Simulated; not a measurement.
## Molecular dynamics of CH$_{3}$ClGeO$_{2}$

input.yaml

```yaml
crystal:
  periodic: [false, false, false]
  atoms:
    - { symbol: Cl, position_ang: [-1.085584, 2.231906, 0.156652] }
    - { symbol: C, position_ang: [0.214751, 0.958742, 0.396058] }
    - { symbol: O, position_ang: [-0.295928, -0.144449, 1.081292] }
    - { symbol: Ge, position_ang: [-0.0547, -1.17581, -0.406213] }
    - { symbol: O, position_ang: [0.644524, 0.456254, -0.832864] }
    - { symbol: H, position_ang: [1.00949, 1.480947, 0.950387] }
    - { symbol: H, position_ang: [0.990726, -2.28757, -0.241528] }
    - { symbol: H, position_ang: [-1.331179, -1.57732, -1.159485] }
basis:
  gaussian: { orbitals: def2-SVP }
hamiltonian:
  xc: b3lyp
  dispersion: d4
md:
  timestep: 0.5
  n_steps: 500
  ensemble: nvt_langevin
  temperature: 1000.0
  initial_velocities: maxwell_boltzmann
  seed: 649853
  friction: 0.05
  temperature_schedule:
    - { n_steps: 125, end_temperature: 1000.0 }
    - { n_steps: 375, end_temperature: 10.0 }
scf:
  lower_state_search: "off"
```

Launched with:

```bash
$ dft run input.yaml --threads 2 --pin off --max-ram 3072MiB --backend cpu --events-out ev --progress --plain --runs-dir out
```

It starts from a relaxed structure.

Output, in part (step lines, the closing report, with atoms numbered from 0):

```
md step     0: t =     0.00 fs  T =   875.0 K (target 1000.0 K)  F+E_penalty+E_count = -74207.49400911 eV  E_kin = 0.904820 eV  (15 SCF iters)
md step   493: t =   246.50 fs  T =   164.3 K (target 29.8 K)  F+E_penalty+E_count = -74207.34176151 eV  E_kin = 0.169880 eV  (21 SCF iters)
md step   494: t =   247.00 fs  T =   168.9 K (target 27.2 K)  F+E_penalty+E_count = -74207.36069631 eV  E_kin = 0.174686 eV  (21 SCF iters)
md step   495: t =   247.50 fs  T =   170.4 K (target 24.5 K)  F+E_penalty+E_count = -74207.37526952 eV  E_kin = 0.176223 eV  (21 SCF iters)
md step   496: t =   248.00 fs  T =   172.6 K (target 21.9 K)  F+E_penalty+E_count = -74207.38344785 eV  E_kin = 0.178481 eV  (21 SCF iters)
md step   497: t =   248.50 fs  T =   163.8 K (target 19.2 K)  F+E_penalty+E_count = -74207.38341167 eV  E_kin = 0.169383 eV  (21 SCF iters)
md step   498: t =   249.00 fs  T =   152.1 K (target 16.6 K)  F+E_penalty+E_count = -74207.37603819 eV  E_kin = 0.157329 eV  (21 SCF iters)
md step   499: t =   249.50 fs  T =   130.0 K (target 14.0 K)  F+E_penalty+E_count = -74207.36460736 eV  E_kin = 0.134421 eV  (21 SCF iters)
[... lines left out ...]
md step   500: t =   250.00 fs  T =   114.2 K (target 11.3 K)  F+E_penalty+E_count = -74207.35332107 eV  E_kin = 0.118114 eV  (15 SCF iters)
Total energy: -74207.35356000 eV, -2727.0699437790 hartree
Atom 0 at    -1.391686     2.277618     0.102864 Å, force    -0.479283    -0.069477    -0.153238 eV/Å
Atom 1 at     0.028234     1.179958     0.094048 Å, force    -0.517257    -1.509953    -0.780633 eV/Å
Atom 2 at    -0.098971     0.131490     1.010919 Å, force     0.199224    -0.125148     0.421124 eV/Å
Atom 3 at     0.282218    -1.103358    -0.290642 Å, force     0.119510     0.197391    -0.075871 eV/Å
Atom 4 at     0.224176     0.489788    -1.136566 Å, force    -0.019127     0.999368     0.013362 eV/Å
Atom 5 at     0.819549     1.857834     0.314474 Å, force     1.203749     0.596034     0.272659 eV/Å
Atom 6 at     1.691333    -1.765145    -0.347494 Å, force    -0.280188     0.181726     0.243166 eV/Å
Atom 7 at    -0.862476    -2.033756    -0.654077 Å, force    -0.226627    -0.269941     0.059430 eV/Å
Dipole moment:     0.364579    -0.676670    -0.043310 e Å
```

The steps, from the saved trajectory:

```csv
time (fs),T (K),potential energy less start (eV)
0.0,875,0.000
8.0,470,0.322
16.0,624,0.875
24.0,613,0.920
32.0,950,0.693
40.0,554,0.841
48.0,968,0.697
56.0,748,0.761
64.0,945,0.806
72.0,1133,0.937
80.0,1159,0.672
88.0,809,1.081
96.0,1047,0.545
104.0,750,0.591
112.0,550,0.985
120.0,829,0.586
128.0,790,0.312
136.0,431,0.582
144.0,550,0.614
152.0,676,0.353
160.0,438,0.385
168.0,401,0.403
176.0,461,0.457
184.0,217,0.526
192.0,231,0.377
200.0,360,0.254
208.0,198,0.238
216.0,347,0.217
224.0,242,0.267
232.0,109,0.286
240.0,192,0.203
248.0,173,0.111
```

All steps were run. The schedule's set-point averaged 340 K over the second half and the system 364 K. A run of 0.25 ps of so small a system gives no equilibrium averages.

The same pairs are bonded in the first frame and the last. Pairs count as bonded within 1.25 times the sum of covalent radii (0.12 Å more for H–H).

Last frame:

```xyz
8
Properties=species:S:1:pos:R:3
Cl -1.392 2.278 0.103
C 0.028 1.180 0.094
O -0.099 0.132 1.011
Ge 0.282 -1.103 -0.291
O 0.224 0.490 -1.137
H 0.820 1.858 0.315
H 1.691 -1.765 -0.347
H -0.863 -2.034 -0.654
```

Time of the run: 31 min on 2 threads of Arm Neoverse N1, on a shared host, peak memory 0.23 GiB.
